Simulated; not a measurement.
A set of 12 reactions (ligand exchange), with CCSD(T)/CBS values in kJ/mol:

| reaction | ΔE |
| --- | --- |
| `C#C[Si](N)(O)S` + H₂Se → `N[Si](O)(S)[SeH]` + `C#C` | -28.1 |
| `[SiH3]OB(S)S` + `[CH3][In]([OH])[F]` → `[CH3][In]([F])[O][SiH3]` + `OB(S)S` | -17.6 |
| `CB/N=C(/F)[SiH3]` + `NC=[Se]` → `CBNC=[Se]` + `N=C(F)[SiH3]` | -10.7 |
| `N[SiH2][GeH2][Cl]` + HCl → `[Cl][GeH2][Cl]` + `N[SiH3]` | -51.8 |
| `C[SiH](F)SS` + CH₃NH₂ → `CN[SiH](C)F` + `SS` | -4.2 |
| `CC(C)(C)[NH][Hf]([F])([F])[F]` + H₂Se → `[F][Hf]([F])([F])[SeH]` + `CC(C)(C)N` | -19.1 |
| `[SiH3][O][GaH][SiH3]` + `[OH][AlH2]` → `[AlH2][O][GaH][SiH3]` + `O[SiH3]` | 5.8 |
| `C[Si](F)([SiH3])Cl` + HBr → `C[Si](F)(Cl)Br` + SiH₄ | -106.7 |
| `C/C=[N]\[InH2]` + `C[SeH]` → `C[Se][InH2]` + `CC=N` | -109.4 |
| `CC(C)(C)[NH][Hf]([F])([F])[F]` + `N=C=O` → `O=C=[N][Hf]([F])([F])[F]` + `CC(C)(C)N` | -55.4 |
| `CB[SiH2]OC` + CH₃NH₂ → `CN[SiH2]OC` + `BC` | -91.9 |
| `C/C=C/[SiH2]N` + HCl → `C/C=C\[SiH2]Cl` + NH₃ | -46.2 |

Computed with an electronic-structure code on PBE0-D4/def2-TZVP structures; ΔE is electronic, products minus reactants. CCSD(T)/CBS is the MP2 limit (def2-TZVPP, def2-QZVPP) plus CCSD(T) − MP2 in def2-TZVPP, frozen cores. This one scheme is used for every species. Double bonds are as drawn, so ΔE can hold a change between cis and trans. Functionals use def2-TZVPP. B3LYP here is the variant with VWN-RPA as its local correlation; programs differ in this. def2 core potentials past Kr. For Br, Ga, Ge, Hf, In, Se outer-core shells are correlated without core-valence functions, which leaves a few kJ/mol of doubt a bond. Scalar relativity is left out up to krypton. One conformer a species, not always the lowest.

Q: Give the mean, mean absolute and largest difference (level minus CCSD(T)/CBS, kJ/mol) for: r2SCAN-D4, B3LYP-D4, ωB97X-V, PBE, r2SCAN, PBE0, MP2/def2-TZVPP, CCSD/def2-TZVPP, CCSD(T)/def2-TZVPP, HF/def2-QZVPP, MP2/def2-QZVPP, HF/CBS(def2), MP2/CBS(def2), CCSD/CBS(def2). (Estimate.)

A: The calculation gave: 
```csv
level,mean,mean absolute,largest
r2SCAN-D4,1.8,3.4,16.6
B3LYP-D4,2.5,3.2,15.6
ωB97X-V,0.6,2.6,7.3
PBE,4.5,7.4,20.6
r2SCAN,1.2,3.8,16.7
PBE0,1.0,5.7,14.5
MP2/def2-TZVPP,-1.1,3.4,-8.6
CCSD/def2-TZVPP,0.0,3.4,7.6
CCSD(T)/def2-TZVPP,1.2,2.8,6.8
HF/def2-QZVPP,-9.9,13.0,-34.8
MP2/def2-QZVPP,-1.9,3.0,-10.0
HF/CBS(def2),-9.9,13.0,-34.9
MP2/CBS(def2),-2.3,3.7,-11.4
CCSD/CBS(def2),-1.2,1.6,-4.5
```

The largest T1 diagnostic in the set is 0.018, for `N=C=O` (customary mark 0.02).

CCSD(T)/CBS is a level of theory with its own doubt, and the functionals carry their triple-zeta basis error, so these figures describe this set and don't rank the functionals.

Wall-clock times of runs on species here (2 to 19 atoms): PBE0-D4/def2-TZVPP single point (43 runs), 0.2 to 14 s each on 2 to 4 threads, plus one NVIDIA H100 GPU for 2 of the runs; wB97X-V/def2-TZVPP single point (43 runs), 0.6 to 29 s each on 2 to 4 threads, plus one NVIDIA H100 GPU for 2 of the runs; MP2/def2-QZVPP single point (31 runs), 3.7 to 56 s each on 2 to 4 threads, plus one NVIDIA H100 GPU for 4 of the runs; PBE0-D4/def2-TZVP vibrational analysis (39 runs), 1.5 s to 7.5 min each on 2 to 4 threads, plus one NVIDIA H100 GPU for one of the runs. They ran on various AMD EPYC, Arm Neoverse and Intel Xeon processors (where recorded). Some hosts and some GPUs were shared, and the program was a development build.
